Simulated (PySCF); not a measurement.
C₉H₈SSe, SMILES Cc1ccsc1-c1ccc[se]1.

Coordinates come from a PBE-D3(BJ)/def2-SVP optimisation. The structure was generated by enumeration, and PubChem lists no compound with its InChIKey, so it may never have been made. Other conformers were not sampled.

Two levels are set side by side: TDA-PBE/def2-SVP (PySCF) and TDA-B3LYP/def2-SVP (PySCF). Vertical, same geometry. The lowest singlet is HOMO→LUMO 91 % with PBE and HOMO→LUMO 93 % with the other functional; states are paired by order. Differences are taken from unrounded values.

| quantity | TDA-B3LYP |
|---|---|
| lowest singlet excitation (eV) | 4.11 |
| lowest triplet excitation (TDA) (eV) | 2.42 |
| first bright state (f over 0.05) (eV) | 4.11 |
| its oscillator strength | 0.60 |

Problem. What does TDA-PBE give, and how far is it from TDA-B3LYP? (Estimate from the structure and the level; the computed values follow.)

Solution. 
```json
[
 {"quantity": "lowest singlet excitation (eV)", "TDA-PBE": "4.00", "TDA-PBE minus TDA-B3LYP": "-0.11"},
 {"quantity": "lowest triplet excitation (TDA) (eV)", "TDA-PBE": "2.41", "TDA-PBE minus TDA-B3LYP": "-0.01"},
 {"quantity": "first bright state (f over 0.05) (eV)", "TDA-PBE": "4.00", "TDA-PBE minus TDA-B3LYP": "-0.11"},
 {"quantity": "its oscillator strength", "TDA-PBE": "0.60", "TDA-PBE minus TDA-B3LYP": "-0.01"}
]
```

Rough cost on one machine, each run with all the roots and properties that it gave: TDA-B3LYP against TDA-PBE about 2 times.
